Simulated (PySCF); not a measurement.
Here is a job for PySCF.
```python
from pyscf import gto, scf, dft

mol = gto.Mole()
mol.atom = '''
    F    -0.586600   -0.604900   -1.070200
    C    -0.112600    0.004600   -0.000800
    F    -0.600500   -0.584900    1.073500
    F    -0.516800    1.260100   -0.015100
    Br    1.816600   -0.075000    0.012500
'''
mol.basis = 'cc-pvdz'
mol.charge = 1
mol.spin = 1
mol.verbose = 4
mol.build()

mf = dft.UKS(mol)
mf.xc = 'wb97m_v'
mf.kernel()
```

Give the nuclear repulsion energy at the level PySCF with WB97M-V/cc-pVDZ.

368.5289 Eh

Predict the number of basis functions from WB97M-V/cc-pVDZ.

83

What is the computed Mulliken (on the basis functions themselves) charges in atom order (WB97M-V/cc-pVDZ)?

F1 -0.05, C2 0.41, F3 -0.05, F4 -0.05, Br5 0.73

Predict the total energy from WB97M-V/cc-pVDZ.

-2911.121550 Ha

Predict the HOMO energy from WB97M-V/cc-pVDZ.

-19.51 eV

These values belong to the state on which the SCF converged, which isn't shown to be the lowest.
